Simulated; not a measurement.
Ln(CH2SiH3)3: gap (eV) at several levels, gas phase, relaxed structures. Core potentials for Ce, Dy, Er, Gd, Ho, Nd, Pr, Sm, Tb, Tm, Yb in the def2 sets, no spin–orbit coupling. HOMO and LUMO are taken over both spins. With an open 4f shell the SCF may have ended above the lowest state. A dash marks a value that wasn't run or was left out as unsound. The structures are stationary points that may keep the symmetry of their start. Remarks come from the PBE and PBE0 runs and from stability tests at other levels; not every state was tested.

```json
{"species": "Ce(CH2SiH3)3 (C3H15CeSi3)", "state": "doublet", "geometry": "r2SCAN-D4/def2-SVP", "PBE-D4/def2-SVP": "0.54", "PBE-D4/def2-TZVP": "0.54", "r2SCAN-D4/def2-TZVP": "1.13", "PBE0-D4/def2-SVP": "4.93", "PBE0-D4/def2-TZVP": "4.93", "remarks": "–"}
{"species": "Nd(CH2SiH3)3 (C3H15NdSi3)", "state": "quartet", "geometry": "r2SCAN-D4/def2-SVP", "PBE-D4/def2-SVP": "1.04", "PBE-D4/def2-TZVP": "1.12", "r2SCAN-D4/def2-TZVP": "2.02", "PBE0-D4/def2-SVP": "4.35", "PBE0-D4/def2-TZVP": "4.65", "remarks": "–"}
{"species": "Sm(CH2SiH3)3 (C3H15Si3Sm)", "state": "sextet", "geometry": "PBE0-D4/def2-SVP", "PBE-D4/def2-SVP": "–", "PBE-D4/def2-TZVP": "0.28", "r2SCAN-D4/def2-TZVP": "0.81", "PBE0-D4/def2-SVP": "2.95", "PBE0-D4/def2-TZVP": "3.15", "remarks": "spin-contaminated (⟨S²⟩ up to 9.07)"}
{"species": "Gd(CH2SiH3)3 (C3H15GdSi3)", "state": "octet", "geometry": "r2SCAN-D4/def2-SVP", "PBE-D4/def2-SVP": "2.09", "PBE-D4/def2-TZVP": "2.05", "r2SCAN-D4/def2-TZVP": "3.48", "PBE0-D4/def2-SVP": "5.04", "PBE0-D4/def2-TZVP": "4.99", "remarks": "–"}
{"species": "Dy(CH2SiH3)3 (C3H15DySi3)", "state": "sextet", "geometry": "PBE-D4/def2-SVP", "PBE-D4/def2-SVP": "0.69", "PBE-D4/def2-TZVP": "0.68", "r2SCAN-D4/def2-TZVP": "1.69", "PBE0-D4/def2-SVP": "5.18", "PBE0-D4/def2-TZVP": "5.14", "remarks": "–"}
{"species": "Ho(CH2SiH3)3 (C3H15HoSi3)", "state": "quintet", "geometry": "PBE-D4/def2-SVP", "PBE-D4/def2-SVP": "0.98", "PBE-D4/def2-TZVP": "0.94", "r2SCAN-D4/def2-TZVP": "2.50", "PBE0-D4/def2-SVP": "5.22", "PBE0-D4/def2-TZVP": "5.18", "remarks": "–"}
{"species": "Er(CH2SiH3)3 (C3H15ErSi3)", "state": "quartet", "geometry": "PBE-D4/def2-SVP", "PBE-D4/def2-SVP": "0.86", "PBE-D4/def2-TZVP": "0.83", "r2SCAN-D4/def2-TZVP": "2.47", "PBE0-D4/def2-SVP": "5.14", "PBE0-D4/def2-TZVP": "5.11", "remarks": "–"}
{"species": "Tm(CH2SiH3)3 (C3H15Si3Tm)", "state": "triplet", "geometry": "PBE-D4/def2-SVP", "PBE-D4/def2-SVP": "0.53", "PBE-D4/def2-TZVP": "0.52", "r2SCAN-D4/def2-TZVP": "0.93", "PBE0-D4/def2-SVP": "3.52", "PBE0-D4/def2-TZVP": "3.53", "remarks": "–"}
```

Task: Estimate the rows for Pr(CH2SiH3)3 (C3H15PrSi3) (triplet, r2SCAN-D4/def2-SVP geometry); Tb(CH2SiH3)3 (C3H15Si3Tb) (septet, r2SCAN-D4/def2-SVP geometry); Yb(CH2SiH3)3 (C3H15Si3Yb) (doublet, r2SCAN-D4/def2-SVP geometry).

Result: 
```csv
species,state,geometry,PBE-D4/def2-SVP,PBE-D4/def2-TZVP,r2SCAN-D4/def2-TZVP,PBE0-D4/def2-SVP,PBE0-D4/def2-TZVP
Pr(CH2SiH3)3 (C3H15PrSi3),triplet,r2SCAN-D4/def2-SVP,0.61,0.62,1.39,4.90,4.84
Tb(CH2SiH3)3 (C3H15Si3Tb),septet,r2SCAN-D4/def2-SVP,0.84,0.86,1.79,5.07,5.00
Yb(CH2SiH3)3 (C3H15Si3Yb),doublet,r2SCAN-D4/def2-SVP,0.16,0.17,0.71,2.80,2.94
```

Over the 10 species that have every level, the mean is 0.83 at PBE-D4/def2-SVP, 0.83 at PBE-D4/def2-TZVP, 1.81 at r2SCAN-D4/def2-TZVP, 4.62 at PBE0-D4/def2-SVP, 4.63 at PBE0-D4/def2-TZVP. Orbital gaps grow with the share of exact exchange and aren't one observable across functionals.

Cost: 71 timed runs behind this (inputs of 22 atoms) took 3.9 s to 74 min of wall time each (median 2.7 min), on 4 to 6 threads of various AMD EPYC, Arm Neoverse and Intel Xeon processors. For example: PBE-D4/def2-SVP single point (11 runs), 3.9 to 92 s each on 4 to 6 threads; PBE-D4/def2-TZVP single point (13 runs), 7 s to 4.7 min each on 4 to 6 threads; PBE0-D4/def2-SVP relaxation, 5.1 min on 4 threads; PBE0-D4/def2-TZVP single point (14 runs), 20 s to 20 min each on 4 to 6 threads; PBE-D4/def2-SVP relaxation (4 runs), 6.1 to 23 min each on 4 threads; r2SCAN-D4/def2-SVP relaxation (6 runs), 2.8 to 74 min each on 4 to 6 threads. Launch command of the longest: `dft run in.yaml --threads 4 --pin off --events-out ev --progress --plain --max-ram 6963MiB`. This isn't a like-for-like benchmark. The hosts were shared, so the times are rough. The program was a development build.
